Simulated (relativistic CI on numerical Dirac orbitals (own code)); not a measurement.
**Forbidden lines of Mc⁸⁷⁺**

Method of calculation: Dirac-Coulomb-Breit CI, KLI orbitals optimised for each configuration, model QED (radiative potential, 1s self-energy scaled to tabulated hydrogen-like ionisation energies up to Z = 110 and extrapolated), unscaled Slater integrals (own radial code, finite nucleus).

Configurations in the expansion (outside the closed core [Ne]): 3s²3p⁶3d¹⁰, 3s²3p⁶3d⁹4s, 3s²3p⁶3d⁹4p, 3s²3p⁶3d⁹4d, 3s²3p⁵3d¹⁰4s, 3s²3p⁶3d⁸4s², 3s²3p⁶3d⁹4f, 3s²3p⁶3d⁸4s4p, 3s²3p⁵3d¹⁰4p, 3s²3p⁶3d⁸4s4d, 3s²3p⁶3d⁹5s, 3s²3p⁶3d⁸4p², 3s²3p⁵3d⁹4s², 3s²3p⁵3d¹⁰4d, 3s²3p⁶3d⁹5p, 3s²3p⁶3d⁸4p4d, 3s²3p⁵3d¹⁰4f, 3s²3p⁵3d⁹4s4p, 3s²3p⁶3d⁹5d, 3s3p⁶3d¹⁰4s, 3s²3p⁶3d⁹5f, 3s²3p⁶3d⁹5g, 3s²3p⁶3d⁸4d², 3s²3p⁵3d⁹4s4d, 3s²3p⁵3d⁹4p², 3s²3p⁴3d¹⁰4s², 3s²3p⁶3d⁹6s, 3s3p⁶3d⁹4s², 3s3p⁶3d¹⁰4p, 3s²3p⁶3d⁹6p, 3s²3p⁵3d¹⁰5s, 3s²3p⁵3d⁹4p4d, 3s²3p⁶3d⁹6d, 3s²3p⁴3d¹⁰4s4p, 3s²3p⁵3d¹⁰5p, 3s3p⁶3d⁹4s4p. Levels of other configurations are missing.

| λ vac (nm) | Lower | Upper | Type | A (s⁻¹) | gf | Branching (%) |
| --- | --- | --- | --- | --- | --- | --- |
| 0.13209 | 3s²3p⁶3d¹⁰ ¹S0 [1] | 3s²3p⁶3d⁹5g ¹D2 [201] | E2 | 8.74e+12 | 1.14e-02 | 3.1 |
| 0.13984 | 3s²3p⁶3d¹⁰ ¹S0 [1] | 3s²3p⁶3d⁹5g ¹D2 [146] | E2 | 1.15e+13 | 1.69e-02 | 4.0 |
| 0.16345 | 3s²3p⁶3d¹⁰ ¹S0 [1] | 3s²3p⁵3d¹⁰4f ¹D2 [79] | E2 | 1.47e+13 | 2.94e-02 | 54.2 |
| 0.16518 | 3s²3p⁶3d¹⁰ ¹S0 [1] | 3s²3p⁵3d¹⁰4f ³D2 [74] | E2 | 7.46e+11 | 1.53e-03 | 5.3 |
| 0.19044 | 3s²3p⁶3d¹⁰ ¹S0 [1] | 3s²3p⁶3d⁹4d ³D2 [50] | E2 | 1.97e+11 | 5.35e-04 | 7.5 |
| 0.20647 | 3s²3p⁶3d⁹4s ³D3 [2] | 3s²3p⁶3d⁸4s4d ³F4 [331] | E2 | 6.95e+10 | 4.00e-04 | 2.5 |
| 0.20657 | 3s²3p⁶3d⁹4s ¹D2 [3] | 3s²3p⁶3d⁸4s4d ¹P1 [332] | E2 | 3.34e+11 | 6.41e-04 | 10.3 |
| 0.20745 | 3s²3p⁶3d¹⁰ ¹S0 [1] | 3s²3p⁶3d⁹4d ¹D2 [25] | E2 | 7.65e+11 | 2.47e-03 | 23.6 |
| 0.21434 | 3s²3p⁶3d⁹4p ³F°3 [5] | 3s²3p⁶3d⁸4p4d ³H°5 [328] | E2 | 7.12e+10 | 5.39e-04 | 7.8 |
| 0.21439 | 3s²3p⁶3d⁹4p ³F°3 [5] | 3s²3p⁶3d⁸4p4d ³G°4 [327] | E2 | 9.47e+10 | 5.87e-04 | 26.8 |
| 0.22038 | 3s²3p⁶3d⁹4p ³F°3 [5] | 3s²3p⁵3d⁹4p² ³D°1 [303] | E2 | 9.14e+11 | 2.00e-03 | 10.3 |
| 0.22079 | 3s²3p⁶3d⁹4s ¹D2 [3] | 3s²3p⁵3d⁹4s4p ³P0 [259] | E2 | 7.80e+11 | 5.70e-04 | 8.9 |
| 0.22124 | 3s²3p⁶3d⁹4p ³P°2 [4] | 3s²3p⁵3d⁹4p² ³D°3 [290] | E2 | 3.50e+11 | 1.80e-03 | 3.3 |
| 0.22129 | 3s²3p⁶3d⁹4p ³F°3 [5] | 3s²3p⁵3d⁹4p² ³D°3 [290] | E2 | 5.94e+11 | 3.05e-03 | 5.6 |
| 0.22220 | 3s²3p⁶3d⁹4p ³P°2 [4] | 3s²3p⁵3d⁹4p² ³P°2 [285] | E2 | 1.83e+11 | 6.76e-04 | 2.6 |
| 0.22226 | 3s²3p⁶3d⁹4p ³F°3 [5] | 3s²3p⁵3d⁹4p² ³P°2 [285] | E2 | 6.70e+11 | 2.48e-03 | 9.5 |
| 0.22289 | 3s²3p⁶3d⁹4p ³P°2 [4] | 3s²3p⁵3d⁹4p² ³F°4 [278] | E2 | 6.94e+11 | 4.66e-03 | 10.6 |
| 0.22294 | 3s²3p⁶3d⁹4p ³F°3 [5] | 3s²3p⁵3d⁹4p² ³F°4 [278] | E2 | 3.15e+11 | 2.11e-03 | 4.8 |
| 0.22310 | 3s²3p⁶3d¹⁰ ¹S0 [1] | 3s²3p⁵3d¹⁰4p ³D2 [17] | E2 | 7.45e+11 | 2.78e-03 | 6.5 |
| 0.22338 | 3s²3p⁶3d⁹4s ³D3 [2] | 3s²3p⁵3d⁹4s4p ³G5 [240] | E2 | 7.17e+11 | 5.90e-03 | 24.2 |
| 0.26388 | 3s²3p⁶3d⁹4s ¹D2 [3] | 3s²3p⁶3d⁸4s² ¹G4 [135] | E2 | 9.67e+10 | 9.08e-04 | 25.6 |
| 0.26442 | 3s²3p⁶3d⁹4s ³D2 [7] | 3s²3p⁶3d⁸4s² ³F2 [198] | E2 | 1.95e+11 | 1.02e-03 | 36.9 |
| 0.26447 | 3s²3p⁶3d⁹4p ³F°3 [5] | 3s²3p⁶3d⁸4s4p ³H°5 [165] | E2 | 1.15e+11 | 1.33e-03 | 65.0 |
| 0.26727 | 3s²3p⁶3d¹⁰ ¹S0 [1] | 3s²3p⁶3d⁹4s ³D2 [7] | E2 | 1.09e+11 | 5.81e-04 | 98.8 |
| 0.29783 | 3s²3p⁶3d⁹4s ³D2 [7] | 3s²3p⁶3d⁸4s² ¹G4 [135] | E2 | 1.12e+11 | 1.34e-03 | 29.6 |
| 0.29827 | 3s²3p⁶3d⁹4s ¹D2 [3] | 3s²3p⁶3d⁸4s² ¹D2 [87] | E2 | 1.76e+11 | 1.17e-03 | 70.7 |
| 0.29920 | 3s²3p⁶3d⁹4s ³D3 [2] | 3s²3p⁶3d⁸4s² ³F4 [84] | E2 | 1.47e+11 | 1.78e-03 | 65.8 |
| 0.29982 | 3s²3p⁶3d⁹4p ³P°2 [4] | 3s²3p⁶3d⁸4s4p ³D°3 [99] | E2 | 1.81e+11 | 1.70e-03 | 54.8 |
| 0.30000 | 3s²3p⁶3d⁹4p ³F°3 [5] | 3s²3p⁶3d⁸4s4p ³F°4 [98] | E2 | 1.64e+11 | 1.99e-03 | 58.5 |
| 0.30216 | 3s²3p⁶3d¹⁰ ¹S0 [1] | 3s²3p⁶3d⁹4s ¹D2 [3] | E2 | 1.24e+11 | 8.49e-04 | 100.0 |

Terms are leading LS components. Brackets give the number of a level in order of energy, since labels repeat. The list gives strong lines, with weight on those to low levels, among the lowest 400 of 2365 levels, so that lines to higher ones, which can be the strongest, are missing. Levels whose partners in the same complex of configurations lie outside the list can be far off, and so can their lines. Rates are taken at the computed energies, electric ones in the length gauge.

At this charge energies of transitions that change n are usually good to better than 1 %, and those within a shell (Δn = 0) to a few per cent.

LS names give the leading component of a level, which can be under half, so a name can repeat, a term be missing and a line seem to break the LS rules.

The run behind this took 7.3 s of wall time on one thread (processor not recorded).
